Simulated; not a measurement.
## Worked example: CH5GaO2 + C2H8NSi → CH4GaO2 + C2H9NSi

Species: CH5GaO2 `C[O][GaH][OH]`, singlet; C2H8NSi `CN(C)[SiH2]`, doublet; CH4GaO2 `C[O][Ga][OH]`, doublet; C2H9NSi `CN(C)[SiH3]`, singlet. A radical takes H: the energy is the difference in strength between the Ga–H bond broken and the Si–H bond made.

Shapes, held fixed at every level: PBE0-D4/def2-TZVP. Flexible molecules stand in one conformer, not always the lowest. Programs: an electronic-structure code. Electronic energies: no zero-point or thermal term.

At B2PLYP/def2-TZVPP; 1 Eh = 2625.50 kJ/mol:

```
species   energy (Eh)
CH5GaO2  -2116.043331
C2H8NSi   -425.041746
CH4GaO2  -2115.411974
C2H9NSi   -425.686550
```

Problem. Work out ΔE of the reaction at this level.

Solution. 
1. Products less reactants: (-2115.411974) + (-425.686550) − [(-2116.043331) + (-425.041746)] = -0.013447 Eh = -35.3 kJ/mol.

Other levels give -43.0 (HF/def2-TZVPP) to -28.6 kJ/mol (r2SCAN-D4/def2-TZVPP). No measured value is set beside it here. Open shells run unrestricted. Relativity is left out for Ga. Outer-core shells of Ga are correlated in most correlated rows, in sets that cover them unevenly.

Time and hardware: 27 timed runs behind this (inputs of 8 to 13 atoms) took 1.6 s to 2.4 min of wall time each (median 7.5 s), on 2 to 4 threads of various AMD EPYC and Intel Xeon processors (where recorded), plus one NVIDIA H100 GPU for 3 of the runs. Some hosts and some GPUs were shared, and the program was a development build.
